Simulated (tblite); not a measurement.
Compound: C₅H₁₂F₂GeSi.
Numbering: `[CH2:1]=[C:2]([CH3:3])[C:4]([F:5])([F:6])[C@@H:7]([SiH3:8])[GeH3:9]` (hydrogens: H10, H11 on C1; H12, H13, H14 on C3; H15 on C7; H16, H17, H18 on Si8; H19, H20, H21 on Ge9)

Computed with GFN2-xTB (tblite), gas phase: L-BFGS steps from a force-field or distance-geometry start until the largest atomic force falls under 0.01 eV/Å.

Step 8: E = -814.0582 eV
```
atom  x, y, z in Å  |  force x, y, z in eV/Å
C1      1.8392    0.7596    1.0252   -0.013  -0.092   0.023
C2      1.5308   -0.0661    0.0374    0.209  -0.018  -0.294
C3      2.5475   -0.4592   -1.0014    0.273  -0.027   0.062
C4      0.1600   -0.6474   -0.2318    0.269  -0.007   0.060
F5      0.2363   -2.0314   -0.1506   -0.036   0.051   0.016
F6     -0.1035   -0.4423   -1.5668   -0.052   0.090  -0.115
C7     -1.0110   -0.1892    0.5793    0.027   0.163  -0.064
Si8    -1.2536    1.6949    0.4595   -0.059   0.269  -0.084
Ge9    -2.5738   -1.1123   -0.2042   -0.130  -0.257  -0.236
H10     2.8503    1.1341    1.1040   -0.151  -0.031   0.063
H11     1.1372    1.1047    1.7672    0.060  -0.132  -0.015
H12     2.4069   -1.4881   -1.3352   -0.091   0.113   0.052
H13     3.5433   -0.3659   -0.5731    0.044  -0.024  -0.056
H14     2.5055    0.1931   -1.8821   -0.195  -0.122   0.219
H15    -0.8440   -0.5260    1.5996   -0.008   0.053   0.099
H16    -1.4251    2.2136    1.8312    0.017  -0.066  -0.198
H17    -2.4390    1.9643   -0.3724    0.119   0.048   0.136
H18    -0.0785    2.2835   -0.2021   -0.191   0.040   0.075
H19    -2.8156   -2.4577    0.4115    0.043   0.014  -0.010
H20    -3.7980   -0.2793    0.0101   -0.075  -0.023   0.103
H21    -2.4237   -1.2661   -1.6869   -0.059  -0.042   0.164
```

Step 9: E = -814.0779 eV
```
atom  x, y, z in Å  |  force x, y, z in eV/Å
C1      1.8428    0.7546    1.0329   -0.026  -0.127  -0.059
C2      1.5480   -0.0735    0.0404   -0.004   0.016  -0.192
C3      2.5559   -0.4649   -1.0044    0.230  -0.001   0.113
C4      0.1708   -0.6498   -0.2335    0.181   0.161   0.081
F5      0.2223   -2.0313   -0.1492    0.039   0.033  -0.058
F6     -0.0883   -0.4299   -1.5729   -0.044  -0.002   0.041
C7     -1.0029   -0.1820    0.5748   -0.023   0.137  -0.109
Si8    -1.2578    1.7035    0.4543   -0.030   0.199  -0.049
Ge9    -2.5673   -1.1218   -0.2075   -0.199  -0.159  -0.134
H10     2.8455    1.1458    1.1235   -0.095  -0.063   0.027
H11     1.1356    1.0953    1.7728    0.039  -0.164  -0.050
H12     2.4080   -1.4893   -1.3414   -0.074   0.023   0.064
H13     3.5525   -0.3700   -0.5848    0.119  -0.027  -0.041
H14     2.5004    0.1839   -1.8830   -0.170  -0.036   0.149
H15    -0.8445   -0.5141    1.5999    0.003   0.054   0.029
H16    -1.4253    2.2153    1.8292    0.013  -0.062  -0.194
H17    -2.4432    1.9798   -0.3713    0.087   0.030   0.117
H18    -0.0879    2.3017   -0.2041   -0.147   0.034   0.063
H19    -2.8258   -2.4641    0.4146    0.099   0.032  -0.027
H20    -3.8026   -0.2966    0.0197    0.007  -0.036   0.082
H21    -2.4450   -1.2756   -1.6920   -0.006  -0.041   0.148
```

**Question.** Estimate the geometry and energy of step 10. (The exact step hangs on the optimiser's Hessian estimate; all steps are aligned on step 9, rigid shifts and turns removed.)

**Answer.** E = -814.0905 eV, largest force 0.215 eV/Å
```
atom  x, y, z in Å  |  force x, y, z in eV/Å
C1      1.8446    0.7488    1.0363   -0.017  -0.110  -0.079
C2      1.5598   -0.0773    0.0388   -0.121   0.029  -0.049
C3      2.5648   -0.4688   -1.0046    0.123   0.002   0.099
C4      0.1801   -0.6488   -0.2341    0.026   0.208   0.046
F5      0.2145   -2.0301   -0.1489    0.091   0.044  -0.091
F6     -0.0802   -0.4220   -1.5762   -0.026  -0.052   0.119
C7     -0.9979   -0.1753    0.5705   -0.061   0.080  -0.102
Si8    -1.2609    1.7121    0.4502    0.001   0.059  -0.016
Ge9    -2.5667   -1.1304   -0.2119   -0.151  -0.022   0.010
H10     2.8404    1.1516    1.1360   -0.025  -0.077   0.005
H11     1.1354    1.0861    1.7753   -0.002  -0.177  -0.061
H12     2.4070   -1.4893   -1.3437   -0.037  -0.049   0.069
H13     3.5615   -0.3728   -0.5921    0.180  -0.026  -0.024
H14     2.4936    0.1775   -1.8803   -0.117   0.034   0.066
H15    -0.8451   -0.5054    1.6003   -0.002   0.073  -0.061
H16    -1.4253    2.2152    1.8242    0.002  -0.031  -0.127
H17    -2.4442    1.9901   -0.3683    0.011   0.034   0.064
H18    -0.0965    2.3137   -0.2041   -0.067   0.061   0.024
H19    -2.8300   -2.4680    0.4161    0.122   0.013  -0.027
H20    -3.8057   -0.3077    0.0274    0.047  -0.044   0.064
H21    -2.4581   -1.2823   -1.6926    0.022  -0.048   0.072
```

The energy changes by -0.0126 eV. The first-order estimate −F·Δx gives -0.0182 eV and the mean of the old and new forces, exact on a quadratic surface, -0.0126 eV. The step makes an angle of 61° with the force vector and moves no atom by more than 0.015 Å.

The cost below is that of the whole relaxation. Hardware: Arm Neoverse N1, one thread, on a shared host. Cost: 3.4 s of wall time.
